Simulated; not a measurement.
All-electron atom: the krypton ion Kr3+ in [Ar] 3d10 4s2 4p3. Calculated with a radial shooting solver on a logarithmic mesh with Libxc functionals: Dirac Kohn-Sham, SOGGA, spin-unpolarised, spherical densities, finite nucleus; open shells fill j = l - 1/2 first; Fermi nuclear charge, rms radius 4.1884 fm.

Unscreened Slater integrals over Kohn-Sham orbitals (hartree). Large and small components are both included. Empty in this configuration: 4d3/2.

\begin{tabular}{lr}
integral & value \\ \hline
F0(4p3/2,4p3/2) & 0.53865 \\
F2(4p3/2,4p3/2) & 0.28593 \\
F0(4p3/2,4p1/2) & 0.54294 \\
G2(4p3/2,4p1/2) & 0.28788 \\
F0(4p3/2,4s1/2) & 0.57192 \\
G1(4p3/2,4s1/2) & 0.38532 \\
F0(4p3/2,3d5/2) & 0.69557 \\
F2(4p3/2,3d5/2) & 0.15379 \\
G1(4p3/2,3d5/2) & 0.051916 \\
G3(4p3/2,3d5/2) & 0.048507 \\
F0(4p3/2,4d3/2) & 0.44349 \\
F2(4p3/2,4d3/2) & 0.21476 \\
G1(4p3/2,4d3/2) & 0.25947 \\
G3(4p3/2,4d3/2) & 0.15870 \\
F0(4p1/2,4p1/2) & 0.54737 \\
F0(4p1/2,4s1/2) & 0.57729 \\
G1(4p1/2,4s1/2) & 0.39204 \\
F0(4p1/2,3d5/2) & 0.70576 \\
G3(4p1/2,3d5/2) & 0.050333 \\
F0(4p1/2,4d3/2) & 0.44563 \\
G1(4p1/2,4d3/2) & 0.25613 \\
F0(4s1/2,4s1/2) & 0.61370 \\
F0(4s1/2,3d5/2) & 0.77884 \\
G2(4s1/2,3d5/2) & 0.068731 \\
F0(4s1/2,4d3/2) & 0.46002 \\
G2(4s1/2,4d3/2) & 0.17401 \\
F0(3d5/2,3d5/2) & 1.6498 \\
F2(3d5/2,3d5/2) & 0.79375 \\
F4(3d5/2,3d5/2) & 0.50016 \\
F0(3d5/2,4d3/2) & 0.51969 \\
F2(3d5/2,4d3/2) & 0.082648 \\
G2(3d5/2,4d3/2) & 0.030376 \\
G4(3d5/2,4d3/2) & 0.022334 \\
F0(4d3/2,4d3/2) & 0.38816 \\
F2(4d3/2,4d3/2) & 0.20076 \\
\end{tabular}

Timing: the calculation behind this took 0.15 s on one thread of Intel Xeon Platinum 8259CL. The host was shared with other jobs.
